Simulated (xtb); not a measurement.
xtb input (GFN1-xTB):

```bash
xtb mol.xyz --gfn 1 --sp --chrg 0 --uhf 1
```
mol.xyz:
```
8

O     -1.40624756    -0.90498395     0.18951522
B     -0.50228948     0.10911784     0.10194932
O     -0.95321769     1.39468418     0.25858347
Si     1.40401104    -0.35401228    -0.33604243
H     -2.30303861    -0.59219079     0.36881813
H     -0.27625424     2.07435592     0.20327736
H      1.90568004    -1.68878977     0.06221632
H      2.40462768     0.69960555    -0.02425410
```

Output:

```
           -------------------------------------------------
          |                Calculation Setup                |
           -------------------------------------------------

           -------------------------------------------------
          |                 G F N 1 - x T B                 |
           -------------------------------------------------

        Reference                      10.1021/acs.jctc.7b00118
      * Hamiltonian:
        H0-scaling (s, p, d)           1.850000    2.250000    2.000000
        zeta-weighting                 0.000000
      * Dispersion:
        s8                             2.400000
        a1                             0.630000
        a2                             5.000000
        s9                             0.000000
      * Repulsion:
        kExp                           1.500000
        rExp                           1.000000
      * Coulomb:
        alpha                          2.000000
        third order                    atomic
        anisotropic                    false
      * Halogen bond correction:
        rad-scale                      1.300000
        damping                        0.440000

          ...................................................
          :                      SETUP                      :
          :.................................................:
          :  # basis functions                  30          :
          :  # atomic orbitals                  29          :
          :  # shells                           17          :
          :  # electrons                        23          :
          :  # halogen bonds                     0          :
          :  max. iterations                   250          :
          :  Hamiltonian                  GFN1-xTB          :
          :  restarted?                      false          :
          :  GBSA solvation                  false          :
          :  PC potential                    false          :
          :  electronic temp.          300.0000000     K    :
          :  accuracy                    1.0000000          :
          :  -> integral cutoff          0.2500000E+02      :
          :  -> integral neglect         0.1000000E-07      :
          :  -> SCF convergence          0.1000000E-05 Eh   :
          :  -> wf. convergence          0.2000000E-04 e    :
          :  Broyden damping             0.4000000          :
          :  net charge                          0          :
          :  unpaired electrons                  1          :
          ...................................................

 iter      E             dE          RMSdq      gap      omega  full diag
   1    -14.8317583 -0.148318E+02  0.693E+00    2.76       0.0  T
   2    -14.9137510 -0.819927E-01  0.388E+00    2.37       1.0  T
   3    -14.9145514 -0.800367E-03  0.130E+00    2.21       1.0  T
   4    -14.9149459 -0.394466E-03  0.203E-01    2.26       1.0  T
   5    -14.9150400 -0.941683E-04  0.170E-01    2.22       1.0  T
   6    -14.9152710 -0.230949E-03  0.825E-03    2.24       4.3  T
   7    -14.9152692  0.175725E-05  0.160E-02    2.24       2.2  T
   8    -14.9152710 -0.177872E-05  0.306E-03    2.24      11.6  T
   9    -14.9152711 -0.667179E-07  0.645E-04    2.24      54.8  T
  10    -14.9152711 -0.321051E-08  0.646E-06    2.24    5472.8  T
  11    -14.9152711  0.641265E-12  0.109E-05    2.24    3231.6  T

   *** convergence criteria satisfied after 11 iterations ***

         #    Occupation            Energy/Eh            Energy/eV
      -------------------------------------------------------------
         1        2.0000           -0.7845760             -21.3494
       ...           ...                  ...                  ...
         6        2.0000           -0.5707374             -15.5306
         7        2.0000           -0.5678561             -15.4522
         8        2.0000           -0.5387729             -14.6608
         9        2.0000           -0.5187710             -14.1165
        10        2.0000           -0.4774548             -12.9922
        11        2.0000           -0.4325756             -11.7710
        12        1.0000           -0.3161793              -8.6037 (HOMO)
        13                         -0.2337802              -6.3615 (LUMO)
        14                         -0.1921598              -5.2289
        15                         -0.1814574              -4.9377
        16                         -0.1709387              -4.6515
        17                         -0.1354824              -3.6867
       ...                                ...                  ...
        29                          1.3262467              36.0890
      -------------------------------------------------------------
                  HL-Gap            0.0823991 Eh            2.2422 eV
             Fermi-level           -0.3246786 Eh           -8.8350 eV

 SCC (total)                   0 d,  0 h,  0 min,  0.007 sec
 SCC setup                      ...        0 min,  0.000 sec (  1.220%)
 Dispersion                     ...        0 min,  0.000 sec (  0.606%)
 classical contributions        ...        0 min,  0.000 sec (  0.209%)
 integral evaluation            ...        0 min,  0.002 sec ( 25.000%)
 iterations                     ...        0 min,  0.002 sec ( 26.752%)
 molecular gradient             ...        0 min,  0.003 sec ( 43.872%)
 printout                       ...        0 min,  0.000 sec (  2.209%)

         :::::::::::::::::::::::::::::::::::::::::::::::::::::
         ::                     SUMMARY                     ::
         :::::::::::::::::::::::::::::::::::::::::::::::::::::
         :: total energy             -14.817264782554 Eh    ::
         :: gradient norm              0.036747266881 Eh/a0 ::
         :: HOMO-LUMO gap              2.242192654457 eV    ::
         ::.................................................::
         :: SCC energy               -14.915271079176 Eh    ::
         :: -> electrostatic           0.083054909699 Eh    ::
         :: repulsion energy           0.100102579599 Eh    ::
         :: dispersion energy         -0.002096282977 Eh    ::
         :: halogen bond corr.         0.000000000000 Eh    ::
         :: add. restraining           0.000000000000 Eh    ::
         :: total charge              -0.000000000000 e     ::
         :::::::::::::::::::::::::::::::::::::::::::::::::::::

           -------------------------------------------------
          |                Property Printout                |
           -------------------------------------------------

    * Orbital Energies and Occupations

         #    Occupation            Energy/Eh            Energy/eV
      -------------------------------------------------------------
         1        2.0000           -0.7845760             -21.3494
         2        2.0000           -0.7775250             -21.1575
         3        2.0000           -0.6555848             -17.8394
         4        2.0000           -0.6392265             -17.3942
         5        2.0000           -0.6151178             -16.7382
         6        2.0000           -0.5707374             -15.5306
         7        2.0000           -0.5678561             -15.4522
         8        2.0000           -0.5387729             -14.6608
         9        2.0000           -0.5187710             -14.1165
        10        2.0000           -0.4774548             -12.9922
        11        2.0000           -0.4325756             -11.7710
        12        1.0000           -0.3161793              -8.6037 (HOMO)
        13                         -0.2337802              -6.3615 (LUMO)
        14                         -0.1921598              -5.2289
        15                         -0.1814574              -4.9377
Note: The following floating-point exceptions are signalling: IEEE_DENORMAL
normal termination of xtb
        16                         -0.1709387              -4.6515
        17                         -0.1354824              -3.6867
        18                         -0.1083097              -2.9473
        19                         -0.0821449              -2.2353
        20                         -0.0633936              -1.7250
        21                         -0.0459361              -1.2500
        22                          0.0045343               0.1234
        23                          0.3079971               8.3810
       ...                                ...                  ...
        29                          1.3262467              36.0890
      -------------------------------------------------------------
                  HL-Gap            0.0823991 Eh            2.2422 eV
             Fermi-level           -0.3246786 Eh           -8.8350 eV

  Mulliken/CM5 charges         n(s)   n(p)   n(d)
     1O    -0.55843 -0.69347   1.679  4.879  0.000
     2B     0.48643  0.37177   0.842  1.671  0.000
     3O    -0.57261 -0.71468   1.683  4.889  0.000
     4Si    0.06153 -0.07792   1.476  2.163  0.299
     5H     0.36211  0.54683   0.638  0.000  0.000
     6H     0.34729  0.53083   0.653  0.000  0.000
     7H    -0.05255  0.02944   1.053  0.000  0.000
     8H    -0.07376  0.00721   1.074  0.000  0.000

Wiberg/Mayer (AO) data.
largest (>0.10) Wiberg bond orders for each atom

 ---------------------------------------------------------------------------
     #   Z sym  total        # sym  WBO       # sym  WBO       # sym  WBO
 ---------------------------------------------------------------------------
     1   8 O    2.101 --     2 B    1.108     5 H    0.850
     2   5 B    3.274 --     1 O    1.108     3 O    1.063     4 Si   1.012
     3   8 O    2.077 --     2 B    1.063     6 H    0.865
     4  14 Si   3.067 --     2 B    1.012     8 H    0.930     7 H    0.928
     5   1 H    0.879 --     1 O    0.850
     6   1 H    0.894 --     3 O    0.865
     7   1 H    1.002 --     4 Si   0.928
     8   1 H    0.999 --     4 Si   0.930
 ---------------------------------------------------------------------------

Topologies differ in total number of bonds
Writing topology from bond orders to xtbtopo.mol

 dipole moment from electron density (au)
     X       Y       Z
  -0.1222   0.8396   0.0535  total (Debye):    2.161

           -------------------------------------------------
          | TOTAL ENERGY              -14.817264782554 Eh   |
          | GRADIENT NORM               0.036747266881 Eh/α |
          | HOMO-LUMO GAP               2.242192654457 eV   |
           -------------------------------------------------

------------------------------------------------------------------------
------------------------------------------------------------------------
 total:
 SCF:
```
